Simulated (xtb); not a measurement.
C3H9O4Si, charge -1, singlet, at a GFN2-xTB geometry (a state made from the parent by changing its charge).

Here is a job for xtb.
```
$ xtb mol.xyz --gfn 2 --chrg -1 --etemp 1000 --json

# file mol.xyz
17

C     -0.28071699     2.27170060     0.27449872
O     -0.09760462     1.29720754    -0.68989778
Si     0.05791588    -0.33604541    -0.25867133
O      0.25046970    -1.21306027    -1.50309401
O     -1.24524834    -0.63426799     0.75526877
C     -2.44777024    -0.79704826     0.10866932
O      1.23254140    -0.35197576     0.93919993
C      2.52287744    -0.23933130     0.47770883
H     -0.36587870     3.24610308    -0.22545273
H     -1.19256683     2.09516575     0.86064947
H      0.56230897     2.30876910     0.97763746
H     -2.76528905     0.13096642    -0.38754502
H     -2.37671790    -1.56670478    -0.66713248
H     -3.21346606    -1.08705624     0.83898582
H      3.21836406    -0.36828278     1.31641569
H      2.70036910     0.74363719     0.01873827
H      2.73444798    -0.99311638    -0.28797457
```

### Question
What does this run give for the partial charges in atom order, HOMO-LUMO gap, total energy (a free energy at this electronic temperature)?

### Answer

```
Item                                                                                                                                                                                                                             Value
-----------------------------------------------------------  -------------------------------------------------------------------------------------------------------------------------------------------------------------------------
partial charges in atom order                                C1 0.08, O2 -0.43, Si3 0.68, O4 -0.57, O5 -0.44, C6 0.08, O7 -0.44, C8 0.08, H9 -0.01, H10 0.00, H11 0.00, H12 -0.02, H13 0.00, H14 -0.01, H15 -0.01, H16 -0.02, H17 0.00
HOMO-LUMO gap                                                                                                                                                                                                                  9.10 eV
total energy (a free energy at this electronic temperature)                                                                                                                                                              -29.392209 Ha
```
